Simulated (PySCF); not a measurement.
HS, charge -1, singlet, at a GFN2-xTB geometry (a state made from the parent by changing its charge) (in this run its highest filled SCF level lies above zero, so its values depend strongly on the basis, on diffuse functions most of all); M06L/6-31G** (PySCF).

Input for PySCF:
```python
from pyscf import gto, scf, dft

mol = gto.Mole()
mol.atom = '''
    S    -0.000000   -0.000000   -0.078642
    H     0.000000    0.000000    1.258277
'''
mol.basis = '6-31g**'
mol.charge = -1
mol.spin = 0
mol.verbose = 5
mol.build()

mf = dft.RKS(mol)
mf.xc = 'm06l'
mf.kernel()
```

Problem. What does PySCF print? Leave out banner, timings and long lists.

Solution. 
```
PySCF version 2.14.0

[INPUT] verbose = 5
[INPUT] max_memory = 4000
[INPUT] num. atoms = 2
[INPUT] num. electrons = 18
[INPUT] charge = -1
[INPUT] spin (= nelec alpha-beta = 2S) = 0
[INPUT] symmetry False subgroup None
[INPUT] Mole.unit = angstrom
[INPUT] Symbol           X                Y                Z      unit          X                Y                Z       unit  Magmom
[INPUT]  1 S      0.000000000000   0.000000000000  -0.078642000000 AA    0.000000000000   0.000000000000  -0.148611841888 Bohr   0.0
[INPUT]  2 H      0.000000000000   0.000000000000   1.258277000000 AA    0.000000000000   0.000000000000   2.377798918839 Bohr   0.0
[INPUT] ---------------- BASIS SET ----------------
[INPUT] l, kappa, [nprim/nctr], expnt,             c_1 c_2 ...
[INPUT] S
[INPUT] 0    0    [6    /1   ]  21917.1           0.001869
                                3301.49           0.01423
                                754.146           0.069696
                                212.711           0.238487
                                67.9896           0.483307
                                23.0515           0.338074
[INPUT] 0    0    [6    /1   ]  423.735           -0.0023767
                                100.71            -0.031693
                                32.1599           -0.113317
                                11.8079           0.05609
                                4.6311            0.592255
                                1.87025           0.455006
[INPUT] 0    0    [3    /1   ]  2.61584           -0.250374
                                0.922167          0.066957
                                0.341287          1.05451
[INPUT] 0    0    [1    /1   ]  0.117167             1
[INPUT] 1    0    [6    /1   ]  423.735           0.004061
                                100.71            0.030681
                                32.1599           0.130452
                                11.8079           0.327205
                                4.6311            0.452851
                                1.87025           0.256042
[INPUT] 1    0    [3    /1   ]  2.61584           -0.014511
                                0.922167          0.310263
                                0.341287          0.754483
[INPUT] 1    0    [1    /1   ]  0.117167             1
[INPUT] 2    0    [1    /1   ]  0.65                 1
[INPUT] H
[INPUT] 0    0    [3    /1   ]  18.731137         0.0334946
                                2.8253937         0.23472695
                                0.6401217         0.81375733
[INPUT] 0    0    [1    /1   ]  0.1612778            1
[INPUT] 1    0    [1    /1   ]  1.1                  1

nuclear repulsion = 6.3330952546265
number of shells = 11
number of NR pGTOs = 58
number of NR cGTOs = 23
basis = 6-31g**
ecp = {}

******** <class 'pyscf.dft.rks.RKS'> ********
method = RKS
initial guess = minao
damping factor = 0
level_shift factor = 0
DIIS = <class 'pyscf.scf.diis.CDIIS'>
diis_start_cycle = 1
diis_space = 8
diis_damp = 0
SCF conv_tol = 1e-09
SCF conv_tol_grad = None
SCF max_cycles = 50
direct_scf = True
direct_scf_tol = 1e-13
XC library pyscf.dft.libxc version 7.1.2
    S. Lehtola, C. Steigemann, M. J. T. Oliveira, and M. A. L. Marques,  SoftwareX 7, 1–5 (2018)
XC functionals = m06l
    Y. Zhao and D. G. Truhlar,  J. Chem. Phys. 125, 194101 (2006)
    Y. Zhao and D. G. Truhlar,  J. Chem. Phys. 125, 194101 (2006)
    Y. Zhao and D. G. Truhlar,  Theor. Chem. Acc. 120, 215 (2008)
radial grids:
    Treutler-Ahlrichs [JCP 102, 346 (1995); DOI:10.1063/1.469408] (M4) radial grids

becke partition: Becke, JCP 88, 2547 (1988); DOI:10.1063/1.454033
pruning grids: <function nwchem_prune>
grids dens level: 3
symmetrized grids: False
atomic radii adjust function: <function treutler_atomic_radii_adjust>
small_rho_cutoff = 0
Set gradient conv threshold to 3.16228e-05
Initial guess from minao.
atom S rad-grids = 80, ang-grids = [ 50  50  50  50  50  50  50  50  50  50  50  50  50  50  50  50  50  50
  50  50  50  50  50  50  86  86  86  86  86  86  86  86  86  86  86  86
  86 350 350 350 350 350 350 350 350 350 434 434 434 434 434 434 434 434
 434 434 434 434 434 434 434 434 434 434 350 350 350 350 350 350 350 350
 350 350 350 350 350 350 350 350]
atom H rad-grids = 50, ang-grids = [ 50  50  50  50  50  50  50  50  50  50  50  50  50  50  50  86  86  86
  86 266 266 266 266 266 302 302 302 302 302 302 302 302 302 302 302 302
 302 266 266 266 266 266 266 266 266 266 266 266 266 266]
tot_boxes 891, boxes in each direction [7 7 9]
Padding 0 grids
tot grids = 28688
nelec by numeric integration = 16.99508998419524
E1 = -562.3557524597185  E2 = 157.37218529702818  Ecoul = 183.32930101994745  Exc = -25.957115722919255
init E= -398.650471908064
cond(S) = 57.27556804024611
  HOMO = -0.281040040663734  LUMO = 0.00916472838595839  gap/eV = 7.89687
  mo_energy =
[-8.85816637e+01 -7.95626318e+00 -5.86400415e+00 -5.86177160e+00
 -5.86177160e+00 -7.23109632e-01 -4.07667268e-01 -2.81040041e-01
 -2.81040041e-01  9.16472839e-03  2.67486511e-01  3.18970940e-01
  3.49445049e-01  3.49445049e-01  6.63799762e-01  6.63799762e-01
  6.94075573e-01  7.08442756e-01  7.08455977e-01  1.09504440e+00
  2.12645129e+00  2.12645129e+00  2.82737995e+00]
nelec by numeric integration = 18.000000023418476
E1 = -572.4801018994019  E2 = 167.43513572704566  Ecoul = 193.99408730476918  Exc = -26.55895157772352
cycle= 1 E= -398.71187091773  delta_E= -0.0614  |g|= 0.423  |ddm|= 1.25
  HOMO = 0.17173709160967  LUMO = 0.360166686209096  gap/eV = 5.12743
  mo_energy =
[-8.78473702e+01 -7.27075702e+00 -5.18111040e+00 -5.16980332e+00
 -5.16980332e+00 -2.48561827e-01  1.93520153e-02  1.71737092e-01
  1.71737092e-01  3.60166686e-01  6.24864856e-01  6.98948319e-01
  7.35399544e-01  7.35399544e-01  1.06423705e+00  1.17305428e+00
  1.17305428e+00  1.24092400e+00  1.24093746e+00  1.51892531e+00
  2.45475383e+00  2.45475383e+00  3.17963446e+00]
nelec by numeric integration = 18.000000022159075
E1 = -564.6702157834166  E2 = 159.63592628608333  Ecoul = 185.65955563043065  Exc = -26.023629344347317
cycle= 2 E= -398.701194242707  delta_E= 0.0107  |g|= 0.486  |ddm|= 1.62
  HOMO = 0.0753907062453543  LUMO = 0.305739095555635  gap/eV = 6.26810
  mo_energy =
[-8.81933840e+01 -7.55423328e+00 -5.46843947e+00 -5.45813613e+00
 -5.45813613e+00 -3.50039449e-01 -6.52783301e-02  7.53907062e-02
  7.53907062e-02  3.05739096e-01  5.64050961e-01  6.13514332e-01
  6.46167451e-01  6.46167451e-01  1.00034774e+00  1.04198674e+00
  1.04198674e+00  1.10241276e+00  1.10241676e+00  1.44791376e+00
  2.44461014e+00  2.44461014e+00  3.13109266e+00]
nelec by numeric integration = 18.000000022899293
E1 = -568.6557348944042  E2 = 163.53780242663206  Ecoul = 189.8199643447571  Exc = -26.28216191812504
cycle= 3 E= -398.784837213146  delta_E= -0.0836  |g|= 0.0181  |ddm|= 0.856
  HOMO = 0.0701293996781561  LUMO = 0.29881914442847  gap/eV = 6.22296
  mo_energy =
[-8.82052085e+01 -7.56565229e+00 -5.47918573e+00 -5.46977850e+00
 -5.46977850e+00 -3.59371941e-01 -7.12758290e-02  7.01293997e-02
  7.01293997e-02  2.98819144e-01  5.56657263e-01  6.08784227e-01
  6.38199289e-01  6.38199289e-01  9.91974264e-01  1.03761419e+00
  1.03761419e+00  1.09627218e+00  1.09627460e+00  1.44382421e+00
  2.44069241e+00  2.44069241e+00  3.12604392e+00]
nelec by numeric integration = 18.000000022945184
E1 = -568.7186049411151  E2 = 163.60060024927964  Ecoul = 189.88902613313786  Exc = -26.288425883858235
cycle= 4 E= -398.784909437209  delta_E= -7.22e-05  |g|= 0.0116  |ddm|= 0.0521
  HOMO = 0.0697787645637192  LUMO = 0.298838401744812  gap/eV = 6.23303
  mo_energy =
[-8.82054767e+01 -7.56622461e+00 -5.47984310e+00 -5.47030217e+00
 -5.47030217e+00 -3.58665968e-01 -7.15722913e-02  6.97787646e-02
  6.97787646e-02  2.98838402e-01  5.57047896e-01  6.07144350e-01
  6.37209682e-01  6.37209682e-01  9.92024529e-01  1.03718641e+00
  1.03718641e+00  1.09573714e+00  1.09573974e+00  1.44596433e+00
  2.44456602e+00  2.44456602e+00  3.12926495e+00]
nelec by numeric integration = 18.000000022942753
E1 = -568.7290836422593  E2 = 163.6110330093867  Ecoul = 189.89939968802193  Exc = -26.288366678635246
cycle= 5 E= -398.784955378246  delta_E= -4.59e-05  |g|= 0.000564  |ddm|= 0.0176
  HOMO = 0.0697282032370803  LUMO = 0.298822724425955  gap/eV = 6.23398
  mo_energy =
[-8.82054699e+01 -7.56625503e+00 -5.47991290e+00 -5.47031257e+00
 -5.47031257e+00 -3.58701091e-01 -7.16099861e-02  6.97282032e-02
  6.97282032e-02  2.98822724e-01  5.57058941e-01  6.07115285e-01
  6.37256832e-01  6.37256832e-01  9.91890278e-01  1.03694129e+00
  1.03694129e+00  1.09560924e+00  1.09561184e+00  1.44531616e+00
  2.44395073e+00  2.44395073e+00  3.12928438e+00]
nelec by numeric integration = 18.00000002294192
E1 = -568.7332505637722  E2 = 163.615199806621  Ecoul = 189.90381828142083  Exc = -26.288618474799826
cycle= 6 E= -398.784955502525  delta_E= -1.24e-07  |g|= 3.74e-05  |ddm|= 0.00105
  HOMO = 0.0697213891275632  LUMO = 0.298809132384366  gap/eV = 6.23380
  mo_energy =
[-8.82055036e+01 -7.56627157e+00 -5.47992689e+00 -5.47033244e+00
 -5.47033244e+00 -3.58708636e-01 -7.16177378e-02  6.97213891e-02
  6.97213891e-02  2.98809132e-01  5.57051293e-01  6.07111585e-01
  6.37248325e-01  6.37248325e-01  9.91874400e-01  1.03694201e+00
  1.03694201e+00  1.09560467e+00  1.09560728e+00  1.44528877e+00
  2.44391646e+00  2.44391646e+00  3.12927497e+00]
nelec by numeric integration = 18.00000002294194
E1 = -568.7331068551794  E2 = 163.61505609733643  Ecoul = 189.90366980046988  Exc = -26.288613703133436
cycle= 7 E= -398.784955503216  delta_E= -6.92e-10  |g|= 5.31e-06  |ddm|= 0.000125
  HOMO = 0.0697216682542069  LUMO = 0.298810597061525  gap/eV = 6.23383
  mo_energy =
[-8.82055006e+01 -7.56626995e+00 -5.47992548e+00 -5.47033056e+00
 -5.47033056e+00 -3.58707544e-01 -7.16167050e-02  6.97216683e-02
  6.97216683e-02  2.98810597e-01  5.57052128e-01  6.07111490e-01
  6.37248537e-01  6.37248537e-01  9.91875922e-01  1.03694206e+00
  1.03694206e+00  1.09560477e+00  1.09560738e+00  1.44529460e+00
  2.44392385e+00  2.44392385e+00  3.12927685e+00]
nelec by numeric integration = 18.00000002294194
E1 = -568.7331220708954  E2 = 163.6150713130483  Ecoul = 189.9036849195564  Exc = -26.288613606508108
Extra cycle  E= -398.784955503221  delta_E= -4.21e-12  |g|= 4.05e-06  |ddm|= 1.57e-05
converged SCF energy = -398.784955503221
```
